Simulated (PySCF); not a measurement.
# What settings do to a single point of Ce2S3

The sound run of Ce2S3 (singlet in the valence; each metal's 4f electrons, 1 of them, lie in its core potential, out of spins and levels) uses PySCF 2.14.0, RKS r2SCAN, Ce lcecp-1-SVP with ECP47, S def2-SVP; non-relativistic Hamiltonian with scalar-relativistic core potentials where named; density fitting; no spin-orbit coupling, grid (50, 194), threshold 1e-8 Eh and 55 cycles, at the relaxed geometry:

```xyz
5

Ce    0.3024   -0.6081    2.4795
Ce    0.3024   -0.6081   -2.4795
S     0.7515   -1.5110    0.0000
S    -0.7729    1.5540    2.6316
S    -0.7729    1.5540   -2.6316
```

There Ce1 has a Mulliken charge of 0.71 e and the dipole about the centre of mass is 12.08 D. Each run below changes one thing and starts from free metal ions and neutral atoms unless it says otherwise; with 55 cycles, smearing, a level shift and second-order steps follow where DIIS fails, and their cycles count. Energy shifts count from the sound run. On f atoms grids over 110 angular points are at least (60, 302).

```csv
change,outcome,cycles,energy shift (eV),largest force component (eV/Å),charge on Ce1 (e),dipole about the centre of mass (D)
threshold 0.0001,converged,8,0.0001,0.01,0.71,12.03
"spin (2S) set to 1, limit 87 cycles",refused,–,–,–,–,–
```

**Question.** One further run converged with energy shift (eV) 0.80, largest force component (eV/Å) 3.26, charge on Ce1 (e) 0.63, dipole about the centre of mass (D) 10.93. Which change was it?
A. grid (40, 110)
B. all coordinates × 0.94
C. start from the bare core Hamiltonian, limit 66 cycles

**Answer.** B.

**Question.** And the other changes listed?

**Answer.** 
```
                                               change    outcome  cycles  energy shift (eV)  largest force component (eV/Å)  charge on Ce1 (e)  dipole about the centre of mass (D)
                                       grid (40, 110)  converged      11              -0.14                            0.23               0.71                                12.07
start from the bare core Hamiltonian, limit 66 cycles  converged      16             0.0000                            0.02               0.71                                12.08
```

Forces carry noise of the integration grid, about 0.01 to 0.03 eV/Å.

No frequency check is given that shows the relaxed geometry to be a minimum. An lcecp potential fixes the number of 4f electrons, so in runs with it no electron can move into or out of that shell.

Cost: 6 of the runs behind this (PySCF; inputs of 5 atoms) took 9.4 s to 5.6 min of wall time each (median 14 s), on 2 threads of Arm Neoverse V1. The hosts were shared with other jobs.
